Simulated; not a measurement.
All-electron atom: neutral iron in [Ar] 3d6 4s2.

All-electron calculation, Dirac Kohn-Sham, revPBE, spin-unpolarised, spherical densities, finite nucleus; open shells fill j = l - 1/2 first; Fermi nuclear charge, rms radius 3.7377 fm. Program: a radial shooting solver on a logarithmic mesh with Libxc functionals.

Energy parts (eV):
| part | energy |
|---|---|
| total | -34629.746 |
| kinetic | 35111.474 |
| electron-nucleus | -82874.857 |
| Hartree | 14650.033 |
| exchange-correlation | -1516.396 |

Orbitals (lengths in bohr, moments of r in powers of bohr; r(90%) holds 90 % of the orbital's charge):
| orbital | occ. | eigenvalue (eV) | r(90%) |
|---|---|---|---|
| 1s1/2 | 2 | -6997.900 | 0.104 |
| 2s1/2 | 2 | -819.5079 | 0.414 |
| 2p1/2 | 2 | -706.4176 | 0.383 |
| 2p3/2 | 4 | -693.9384 | 0.387 |
| 3s1/2 | 2 | -94.0077 | 1.21 |
| 3p1/2 | 2 | -61.0204 | 1.31 |
| 3p3/2 | 4 | -59.4817 | 1.33 |
| 3d3/2 | 4 | -7.5102 | 2.01 |
| 3d5/2 | 2 | -7.3585 | 2.03 |
| 4s1/2 | 2 | -5.2268 | 4.59 |

The highest occupied level is 4s1/2 at -5.227 eV. For comparison, the ionisation energy in NIST's Atomic Spectra Database is 7.902 eV (measured). In exact Kohn-Sham theory the highest level is minus the ionisation energy, but local and semilocal functionals leave it too shallow, through self-interaction and a potential that decays too fast; potentials with the right tail come closer. The density falls to 0.001 e/bohr^3 at r = 4.46 bohr.

Beside tabulated values, note that spin-unpolarised runs miss the spin-polarisation part of the exchange energy of open shells.

Timing: the run behind this needed 0.09 s (wall time) on one thread of Arm Neoverse V2. The host was shared, so the time is rough.
